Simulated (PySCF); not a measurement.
Someone meant to run WB97X/def2-SVPD (PySCF) on H$_{2}$CdS (SMILES [SH][CdH]), singlet, geometry from GFN2-xTB (such geometries of metal compounds can be far from the true shape) (core potentials on Cd).

Here is a job for PySCF.
```python
from pyscf import gto, scf, dft

mol = gto.M(
    atom='''
Cd   -0.325476   -0.314099   -0.391831
H    -1.235796   -0.096428   -1.753212
S     0.965597    0.945676    1.159105
H     1.409082    0.042342    2.015425
''',
    basis='def2-svpd',
    ecp={'Cd': 'def2-svpd'},
    charge=0,
    spin=0,
    verbose=4,
)

mf = dft.RKS(mol)
mf.xc = 'wb97x'
mf.omega = 0.5669
mf.kernel()
```

What the program printed (banner, timings and long lists left out):

```
PySCF version 2.14.0

[INPUT] verbose = 4
[INPUT] num. atoms = 4
[INPUT] num. electrons = 38
[INPUT] charge = 0
[INPUT] spin (= nelec alpha-beta = 2S) = 0
[INPUT] symmetry False subgroup None
[INPUT] Mole.unit = angstrom
[INPUT] Symbol           X                Y                Z      unit          X                Y                Z       unit  Magmom
[INPUT]  1 Cd    -0.325476000000  -0.314099000000  -0.391831000000 AA   -0.615060500119  -0.593561086000  -0.740453277114 Bohr   0.0
[INPUT]  2 H     -1.235796000000  -0.096428000000  -1.753212000000 AA   -2.335315985833  -0.182222510740  -3.313090518301 Bohr   0.0
[INPUT]  3 S      0.965597000000   0.945676000000   1.159105000000 AA    1.824713876702   1.787068642574   2.190390999614 Bohr   0.0
[INPUT]  4 H      1.409082000000   0.042342000000   2.015425000000 AA    2.662779067054   0.080014783566   3.808601274602 Bohr   0.0

nuclear repulsion = 89.8822812761869
number of shells = 31
number of NR pGTOs = 125
number of NR cGTOs = 77
basis = def2-svpd
ecp = {'Cd': 'def2-svpd'}

******** <class 'pyscf.dft.rks.RKS'> ********
method = RKS
initial guess = minao
damping factor = 0
level_shift factor = 0
DIIS = <class 'pyscf.scf.diis.CDIIS'>
diis_start_cycle = 1
diis_space = 8
diis_damp = 0
SCF conv_tol = 1e-09
SCF conv_tol_grad = None
SCF max_cycles = 50
direct_scf = True
direct_scf_tol = 1e-13
XC library pyscf.dft.libxc version 7.1.2
    S. Lehtola, C. Steigemann, M. J. T. Oliveira, and M. A. L. Marques,  SoftwareX 7, 1–5 (2018)
XC functionals = wb97x
    J.-D. Chai and M. Head-Gordon,  J. Chem. Phys. 128, 084106 (2008)
radial grids:
    Treutler-Ahlrichs [JCP 102, 346 (1995); DOI:10.1063/1.469408] (M4) radial grids

becke partition: Becke, JCP 88, 2547 (1988); DOI:10.1063/1.454033
pruning grids: <function nwchem_prune>
grids dens level: 3
symmetrized grids: False
atomic radii adjust function: <function treutler_atomic_radii_adjust>
small_rho_cutoff = 0
Set gradient conv threshold to 3.16228e-05
Initial guess from minao.
tot grids = 60888
init E= -552.580222095654
  HOMO = -0.677912857054878  LUMO = -0.540624407816502  gap/eV = 3.73581
cycle= 1 E= -566.381960490198  delta_E= -13.8  |g|= 1.64  |ddm|= 4.23
  HOMO = -0.174241198346662  LUMO = 0.0591341044945346  gap/eV = 6.35047
cycle= 2 E= -566.595507362467  delta_E= -0.214  |g|= 1.62  |ddm|= 4.06
  HOMO = -0.37079015029162  LUMO = 0.0100069584101116  gap/eV = 10.36202
cycle= 3 E= -567.035334183562  delta_E= -0.44  |g|= 0.0658  |ddm|= 1.34
  HOMO = -0.373356313043897  LUMO = -0.00211745879449198  gap/eV = 10.10192
cycle= 4 E= -567.038090771405  delta_E= -0.00276  |g|= 0.0224  |ddm|= 0.218
  HOMO = -0.373602316634604  LUMO = -0.0022042885419705  gap/eV = 10.10626
cycle= 5 E= -567.038402379205  delta_E= -0.000312  |g|= 0.00772  |ddm|= 0.0565
  HOMO = -0.373716900280255  LUMO = -0.00241373769633305  gap/eV = 10.10367
cycle= 6 E= -567.038456297235  delta_E= -5.39e-05  |g|= 0.00268  |ddm|= 0.0291
  HOMO = -0.373386035479311  LUMO = -0.00254470008105753  gap/eV = 10.09111
cycle= 7 E= -567.038460946462  delta_E= -4.65e-06  |g|= 0.000683  |ddm|= 0.00754
  HOMO = -0.373363689786433  LUMO = -0.0024885045442608  gap/eV = 10.09203
cycle= 8 E= -567.03846156677  delta_E= -6.2e-07  |g|= 0.000212  |ddm|= 0.00237
  HOMO = -0.373303683845121  LUMO = -0.00249510233849271  gap/eV = 10.09022
cycle= 9 E= -567.038461623591  delta_E= -5.68e-08  |g|= 6.36e-05  |ddm|= 0.000634
  HOMO = -0.373316235915249  LUMO = -0.00249894944594946  gap/eV = 10.09045
cycle= 10 E= -567.038461627513  delta_E= -3.92e-09  |g|= 2.11e-05  |ddm|= 0.000189
  HOMO = -0.373311734333749  LUMO = -0.00249977557313449  gap/eV = 10.09031
cycle= 11 E= -567.038461628043  delta_E= -5.3e-10  |g|= 5.83e-06  |ddm|= 7.89e-05
  HOMO = -0.373311953710732  LUMO = -0.00249988687336935  gap/eV = 10.09031
Extra cycle  E= -567.038461628063  delta_E= -1.99e-11  |g|= 2.95e-06  |ddm|= 1.17e-05
converged SCF energy = -567.038461628063
```

### Question
What went wrong, and how is it mended?

### Answer
Omega was given in inverse ångström, but PySCF reads inverse bohr. The run ends without an error, but with the wrong result: -567.03846 Eh against -567.02402 Eh for the correct input (-9.06 kcal/mol). Mend: drop the line or give bohr^-1.
```diff
 mf.xc = 'wb97x'
-mf.omega = 0.5669
 mf.kernel()
```
